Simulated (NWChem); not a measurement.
System: C2H4O3Si; SMILES O=CC1O[SiH2]O1

The following NWChem deck was run.

```
start job
memory heap 200 mb stack 900 mb global 1100 mb
geometry units angstroms noautosym nocenter noautoz
  O      0.002583    -2.754990     0.000000
  C      0.400761    -1.616017     0.000000
  C     -0.525112    -0.402365     0.000000
  O     -0.212204     0.457671    -1.111859
  Si     0.206334     1.662134     0.000000
  O     -0.212204     0.457671     1.111859
  H      1.482046    -1.355865     0.000000
  H     -1.576324    -0.708401     0.000000
  H     -0.661488     2.865097     0.000000
  H      1.633332     2.067086     0.000000
end
basis spherical
  * library 6-31g*
end
dft
  xc b3lyp
  iterations 150
end
cosmo
  do_cosmo_smd true
  solvent toluene
end
task dft energy
```

All runs use the structure optimised with B3LYP/6-31G* (spherical d). Solvent: toluene.

Level: B3LYP/6-31G* with SMD (1 M gas to 1 M solution), gas-phase geometry. Reactions with the solvent are ignored.

Question: What results follow from this input? (B3LYP/6-31G* (spherical d), SMD on the gas-phase geometry.) Quantities: solvation free energy (kcal/mol); cavity-dispersion-structure term (kcal/mol); dipole in solution (D).

Answer: solvation free energy (kcal/mol): -4.2
cavity-dispersion-structure term (kcal/mol): -1.8
dipole in solution (D): 3.39
